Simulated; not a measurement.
The numbers below are computed, except where a source is named.
All-electron atom: Th78+ in [Ne] 3s2. Code: a radial shooting solver on a logarithmic mesh with Libxc functionals. Model: Dirac Kohn-Sham, PBE, spin-unpolarised, spherical densities, point nucleus.

Normalised radial functions P(r) = r R(r) (large component), r in bohr:

```
   r/bohr * 1s1/2, o 2p1/2, + 3s1/2 (the largest magnitude, 6.93, reaches the edge; | marks zero, & curves that meet)
 0.001787                             |o +           *
 0.002218                             |o  +            *
 0.002753                             | o +              *
 0.003389                             | o +                *
 0.004207                             |  o +                 *
 0.005179                             |   o+                   *
 0.006428                             |    &                    *
 0.007978                             |   + o                    *
 0.009822                             |  +   o                   *
  0.01219                             | +      o                *
  0.01501                             |+         o           *
  0.01863                            +|            o      *
  0.02312                         +   |              o*
  0.02846                       +     |          *    o
  0.03533                      +      |      *         o
  0.04349                      +      |   *           o
  0.05398                        +    | *           o
    0.067                            +|*          o
  0.08249                             *   +   o
   0.1024                             *    o   +
    0.126                             * o         +
   0.1564                             *o         +
   0.1942                             &       +
    0.239                             &   +
   0.2967                             & +
   0.3653                             &
   0.4533                             &
```

1s1/2: eigenvalue -117535 eV, 0 radial nodes, <r> = 0.0141 bohr, 90 % of the charge inside 0.0260 bohr. 2p1/2: eigenvalue -27007 eV, 0 radial nodes, <r> = 0.0468 bohr, 90 % of the charge inside 0.0788 bohr. 3s1/2: eigenvalue -11312.3 eV, 2 radial nodes at r = 0.0162, 0.0691 bohr, <r> = 0.141 bohr, 90 % of the charge inside 0.206 bohr.

The run behind this needed 0.05 s of wall time on one thread (processor not recorded).
